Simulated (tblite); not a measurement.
Input of a run (GFN2-xTB geometry optimisation, gas phase (tblite 0.8.0)), started from a force field or distance geometry:
```
{"job": {"kind": "relax", "xc": "GFN2-xTB", "basis": "xTB"}, "charge": 0, "multiplicity": 1}
C      3.187900     0.138400     0.303600
C      2.308500     1.173900     0.933600
O      2.777800     2.187700     1.461900
P      0.485700     0.850800     0.923600
C      0.174500    -0.976600     1.187300
C     -0.886600    -1.441500     0.475400
C     -1.713300    -0.613400    -0.399100
C     -2.833600     0.080200     0.389200
C     -1.007800     0.352700    -1.261500
C      0.008600     1.116300    -0.844500
H      4.214000     0.129900     0.726600
H      3.324600     0.392300    -0.778700
H      2.760000    -0.884400     0.418500
H      0.779000    -1.581200     1.809800
H     -1.072300    -2.503500     0.622000
H     -2.266500    -1.340500    -1.055200
H     -2.518600     0.396800     1.393200
H     -3.277800     0.921600    -0.175400
H     -3.657200    -0.693700     0.498600
H     -1.316200     0.485100    -2.289000
H      0.520500     1.826100    -1.458300
```

Output (eV, eV/Å):
```
step      E/eV     max force
  0    -795.29382    3.190
  1    -795.57328    2.921
  2    -795.72226    0.811
  3    -795.78648    0.770
  4    -795.85038    0.759
  5    -795.88286    0.483
  6    -795.90827    0.317
  7    -795.92187    0.239
  8    -795.93282    0.216
  9    -795.94018    0.262
 10    -795.94585    0.281
 11    -795.95118    0.190
 12    -795.95637    0.206
 13    -795.95980    0.130
 14    -795.96223    0.116
 15    -795.96485    0.125
 16    -795.96853    0.167
 17    -795.97382    0.194
 18    -795.98131    0.295
 19    -795.99100    0.337
 20    -796.00110    0.260
 21    -796.00937    0.198
 22    -796.01572    0.170
 23    -796.02059    0.223
 24    -796.02505    0.189
 25    -796.02983    0.187
 26    -796.03474    0.165
 27    -796.03912    0.186
 28    -796.04232    0.189
 29    -796.04438    0.129
 30    -796.04619    0.145
 31    -796.04801    0.107
 32    -796.05072    0.117
 33    -796.05190    0.097
 34    -796.05356    0.085
 35    -796.05467    0.074
 36    -796.05568    0.074
 37    -796.05625    0.058
 38    -796.05661    0.044
 39    -796.05691    0.052
 40    -796.05732    0.078
 41    -796.05785    0.081
 42    -796.05844    0.056
 43    -796.05903    0.060
 44    -796.05969    0.073
 45    -796.06053    0.088
 46    -796.06154    0.086
 47    -796.06260    0.071
 48    -796.06359    0.067
 49    -796.06454    0.108
 50    -796.06550    0.113
 51    -796.06645    0.079
 52    -796.06728    0.062
 53    -796.06796    0.053
 54    -796.06851    0.069
 55    -796.06897    0.066
 56    -796.06931    0.055
 57    -796.06966    0.056
 58    -796.06997    0.046
 59    -796.07035    0.040
 60    -796.07057    0.044
 61    -796.07084    0.035
 62    -796.07102    0.034
 63    -796.07125    0.031
 64    -796.07152    0.040
 65    -796.07188    0.058
 66    -796.07236    0.063
 67    -796.07299    0.053
 68    -796.07378    0.053
 69    -796.07469    0.061
 70    -796.07556    0.059
 71    -796.07620    0.050
 72    -796.07667    0.045
 73    -796.07711    0.052
 74    -796.07742    0.063
 75    -796.07780    0.058
 76    -796.07813    0.038
 77    -796.07874    0.038
 78    -796.07921    0.051
 79    -796.08031    0.081
 80    -796.08157    0.101
 81    -796.08358    0.100
 82    -796.08538    0.148
 83    -796.07671    0.507
 84    -796.08794    0.080
 85    -796.08927    0.067
 86    -796.08473    0.550
 87    -796.09281    0.051
 88    -796.09393    0.046
 89    -796.09473    0.173
 90    -796.09534    0.071
 91    -796.09571    0.053
 92    -796.09712    0.036
 93    -796.09747    0.043
 94    -796.09787    0.041
 95    -796.09826    0.047
 96    -796.09869    0.044
 97    -796.09911    0.057
 98    -796.09969    0.065
 99    -796.10040    0.093
100    -796.10121    0.072
101    -796.10170    0.159
102    -796.10268    0.052
103    -796.10321    0.037
104    -796.10367    0.050
105    -796.10398    0.048
106    -796.10429    0.047
107    -796.10457    0.040
108    -796.10491    0.053
109    -796.10522    0.036
110    -796.10539    0.061
111    -796.10568    0.034
112    -796.10624    0.049
113    -796.10710    0.054
114    -796.10785    0.064
115    -796.10860    0.070
116    -796.10923    0.065
117    -796.10987    0.061
118    -796.11075    0.098
119    -796.11178    0.086
120    -796.11260    0.060
121    -796.11328    0.066
122    -796.11458    0.092
123    -796.11624    0.127
124    -796.11759    0.176
125    -796.11766    0.206
126    -796.12064    0.078
127    -796.12193    0.084
128    -796.12398    0.083
129    -796.12570    0.133
130    -796.12843    0.139
131    -796.12745    0.301
132    -796.13271    0.095
133    -796.13459    0.088
134    -796.13856    0.119
135    -796.14001    0.086
136    -796.14247    0.092
137    -796.14461    0.081
138    -796.14548    0.274
139    -796.14673    0.110
140    -796.14796    0.147
141    -796.14986    0.111
142    -796.15176    0.102
143    -796.15501    0.142
144    -796.15812    0.170
145    -796.15915    0.211
146    -796.16337    0.103
147    -796.16549    0.099
148    -796.16827    0.098
149    -796.16965    0.110
150    -796.17134    0.075
151    -796.17265    0.072
152    -796.17382    0.070
153    -796.17487    0.082
154    -796.17556    0.130
155    -796.17655    0.077
156    -796.17761    0.070
157    -796.18025    0.089
158    -796.18214    0.108
159    -796.18459    0.135
160    -796.18681    0.133
161    -796.18912    0.193
162    -796.19063    0.171
163    -796.19298    0.106
164    -796.19442    0.100
165    -796.19539    0.098
166    -796.19611    0.075
167    -796.19710    0.059
168    -796.19776    0.074
169    -796.19830    0.081
170    -796.19907    0.090
171    -796.20018    0.078
172    -796.20141    0.118
173    -796.20241    0.059
174    -796.20300    0.060
175    -796.20330    0.062
176    -796.20350    0.054
177    -796.20385    0.059
178    -796.20422    0.058
179    -796.20467    0.085
180    -796.20515    0.059
181    -796.20563    0.098
182    -796.20611    0.051
183    -796.20654    0.053
184    -796.20707    0.042
185    -796.20753    0.045
186    -796.20796    0.043
187    -796.20823    0.033
188    -796.20840    0.028
189    -796.20848    0.037
190    -796.20854    0.016
191    -796.20859    0.028
192    -796.20864    0.022
193    -796.20870    0.022
194    -796.20878    0.023
195    -796.20888    0.022
196    -796.20898    0.021
197    -796.20907    0.021
198    -796.20916    0.019
199    -796.20927    0.021
200    -796.20936    0.019
201    -796.20941    0.016
202    -796.20944    0.011
203    -796.20946    0.024
204    -796.20947    0.013
205    -796.20949    0.013
206    -796.20951    0.012
207    -796.20952    0.009
```

Problem. Summarise the run.

Solution. The energy falls by 88.4 kJ/mol over 207 L-BFGS steps, the largest force on an atom goes from 3.19 to 0.009 eV/Å, and the atoms move by 0.827 Å rms after alignment. The bond that changes most is P4–C5 (phosphine phosphorus to alkene CH carbon), which shortens by 0.061 Å. Bonds longer at the end by more than 0.005 Å: 5 of 21; shorter: 13. Among the angles that change most is C2–P4–C5, from 109.5° to 100.9°. Among the dihedrals that turn most is C1–C2–P4–C5, from 37° to -50°. The energy rose by more than 1e-5 eV at steps 83, 86 and 131. The first step brought 31 % of the lowering.

Problem. What are the final bond lengths?

Solution. C1–C2 1.502 Å, C2=O3 1.204 Å, C2–P4 1.862 Å, P4–C5 1.811 Å, C5=C6 1.327 Å, C6–C7 1.503 Å, C7–C8 1.537 Å, C7–C9 1.503 Å, C9=C10 1.326 Å, P4–C10 1.806 Å, C1–H11 1.088 Å, C1–H12 1.090 Å, C1–H13 1.089 Å, C5–H14 1.081 Å, C6–H15 1.082 Å, C7–H16 1.095 Å, C8–H17 1.089 Å, C8–H18 1.087 Å, C8–H19 1.088 Å, C9–H20 1.082 Å, C10–H21 1.081 Å. Numbering counts from 1 in the input's order; the species is `CC(=O)P1C=CC(C)C=C1`.

Its GFN2-xTB frequencies are all real (lowest 44 cm⁻¹). The numbers are those of one conformer. 3 starts were optimised and ended at 0.00, 0.02 and 1.38 kcal/mol (GFN2-xTB); the lowest of these is shown.

The numbers are calculated, not measured.
